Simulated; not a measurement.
Molecule: C4H10OSi, net charge 0, singlet state. SMILES: C(=C)([SiH3])COC
Coordinates optimised at B3LYP-D3(BJ)/def2-TZVP:
```
C
H 1 1.1023
H 1 1.1023 2 106.19
O 1 1.4082 2 109.96 3 118.92
C 4 1.4103 1 112.79 2 -58.29
H 5 1.0887 4 107.31 1 -180.00
H 5 1.0976 6 109.06 4 -120.84
H 5 1.0976 6 109.06 7 -118.33
C 1 1.5021 2 109.38 3 -117.93
C 9 1.3328 1 122.00 2 -122.04
H 10 1.0831 9 121.41 1 0.00
H 10 1.0831 11 117.14 9 180.00
Si 9 1.8704 10 120.46 11 -180.00
H 13 1.4798 9 109.08 10 0.00
H 13 1.4846 14 109.53 12 -121.35
H 13 1.4846 14 109.53 15 -117.31
```

Quantity: atomisation energy (electronic, to ground-state atoms); the coupled-cluster value holds the core correlation from cc-pwCVTZ, in eV. Correlated levels leave the core frozen unless marked. Open shells are spin-unrestricted. Spin-orbit coupling is left out. Non-relativistic. CBS marks a two-point X^-3 extrapolation of the correlation energy; Hartree-Fock from the larger set.

Level to compare with: CCSD(T)/CBS(cc-pV(T+d)Z,cc-pV(Q+d)Z) plus the core term, 63.13 eV. It is a level with limits of its own, and the differences hold the functionals' basis error too.

Q: Rank these functionals by how close they come to CCSD(T)/CBS(cc-pV(T+d)Z,cc-pV(Q+d)Z), closest first: B3LYP/def2-TZVPD; r2SCANh/def2-TZVPD; wB97X-V/def2-TZVPD; BLYP/def2-TZVPD.

A: wB97X-V/def2-TZVPD (range-separated hybrid with VV10, 63.05 eV, difference -0.08), r2SCANh/def2-TZVPD (hybrid meta-GGA, 62.58 eV, difference -0.55), B3LYP/def2-TZVPD (global hybrid, 62.42 eV, difference -0.71), BLYP/def2-TZVPD (GGA, 62.00 eV, difference -1.13)
